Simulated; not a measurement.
A nudged elastic band was laid between two geometries of Cl₂H₂OSi (6 atoms, charge 0, multiplicity 1).

Method: RKS BLYP-D4/def2-SVP.

```yaml
movable_images: 5
climbing_image: yes
spring: 5.0 eV/Å²
optimiser: quadratic models (default)
start_path: through a guess of the saddle point
force_threshold: 0.05 eV/Å
iteration_limit: 60
end_points: relaxed
```

Initial state:

```xyz
6
Properties=species:S:1:pos:R:3
Si 0.075 0.021 0.432
H -0.101 0.415 1.849
Cl 2.094 -0.276 0.010
Cl -0.611 1.536 -0.825
O -0.794 -1.378 0.217
H -0.775 -1.788 -0.668
```

Final state:

```xyz
6
Properties=species:S:1:pos:R:3
Si -1.055 -0.430 0.734
H 1.478 0.995 0.534
Cl 2.160 0.042 1.125
Cl -0.781 1.540 -0.145
O -0.914 -1.327 -0.688
H -1.001 -2.291 -0.545
```

Q: What changes between the two ends?

A: Bonds broken: Si1–H2, Si1–Cl3. Bonds formed: H2–Cl3. Cl2H2OSi becomes ClH + ClHOSi.

Q: What energy profile does the band end with?

A: The run converged. The highest image is number 2 of 0 to 6, 2.57 eV above the first end and 0.60 eV above the last; the last end lies 1.97 eV above the first. Neighbouring images differ by up to 2.3 eV, so the band resolves the path poorly. A vibrational analysis at the climbing image gives one clearly imaginary mode, 769i cm⁻¹: a first-order saddle point. The orbitals stay closed-shell, which can raise the energy where a bond breaks towards radicals; this wasn't checked here.

```csv
image,path coordinate (Å),energy (eV),Si1–H2 (Å),Si1–Cl3 (Å),H2–Cl3 (Å)
0,0.00,0.00,1.48,2.08,2.95
1,1.02,0.26,1.47,2.11,2.61
2,2.03,2.57,1.61,2.66,1.68
3,2.94,2.12,2.43,3.35,1.32
4,3.85,2.09,3.30,3.31,1.30
5,4.75,2.06,3.23,3.33,1.30
6,5.66,1.97,2.91,3.27,1.31
```

Q: What is the geometry of the highest image?

A: 
```xyz
6
Properties=species:S:1:pos:R:3:forces:R:3
Si -0.486 0.148 0.364 0.00 0.00 0.00
H 0.679 0.141 1.473 0.00 0.00 -0.01
Cl 2.133 -0.191 0.690 -0.01 0.00 0.00
Cl -0.698 1.707 -0.993 0.00 0.00 0.00
O -0.942 -1.211 -0.489 0.00 0.01 0.00
H -0.799 -2.063 -0.029 0.00 0.00 0.00
```

Run time: 2.9 min on 1 thread of Arm Neoverse V2, with other jobs on the host, peak memory 0.16 GiB.
